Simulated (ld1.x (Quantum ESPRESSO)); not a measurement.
**PBEsol TM dataset for neptunium, fully relativistic all-electron reference.**

ld1.x (Quantum ESPRESSO) 7.5 input, shortened:

```
&input
   title='Np', zed=93., rel=2, dft='PBESOL', iswitch=3,
   config='[Rn] 5f4 6d1 7s0 7p0', rel_dist='average'
 /
 &inputp
   pseudotype=2, tm=.true., lloc=0,
   nlcc=.false.
 /
4
6P  2  1   6.00   0.00  2.30  2.30  0.0
6D  3  2   1.00   0.00  3.20  3.20  0.0
5F  4  3   4.00   0.00  1.40  1.40  0.0
6S  1  0   2.00   0.00  2.15  2.15  0.0
 &test
   configts(1)='5f4 6s2 6p6 6d1 7s0 7p0'
 /
```

Open shells are filled in proportion to 2j + 1 (rel_dist='average').

Poles of the logarithmic derivatives, all-electron (AE) and pseudo (PS). s: poles at -4.6, 0.2 (AE) and -4.6, -0.4, 3.5 (PS) Ry. p1/2: poles at -3.2, 1.1 (AE) and -3.2, 1.1 (PS) Ry. p3/2: poles at -2.5, 1.7 (AE) and -2.5, 1.3 (PS) Ry. d3/2: poles at -0.7, 3.5 (AE) and -0.7, 3.1 (PS) Ry. d5/2: poles at -0.5, 3.7 (AE) and -0.5, 3.2 (PS) Ry. f5/2: poles at -1.3, 1.8 (AE) and -1.3, 1.7 (PS) Ry. f7/2: poles at -1.2, 1.8 (AE) and -1.2, 1.7 (PS) Ry. Test radius 3.49 bohr.

- Largest excitation error: +1883 meV (all-electron minus pseudo) for 5f4 6s2 6p6 6d1 7s2 7p0, out of 7 test configurations

An occupied level of the Bessel-basis test differs from the generator's by 0.99 Ry, so cutoffs and ghosts were not judged.

Time and hardware: the calculation behind this needed 6.7 s of wall time on one thread (processor not recorded).
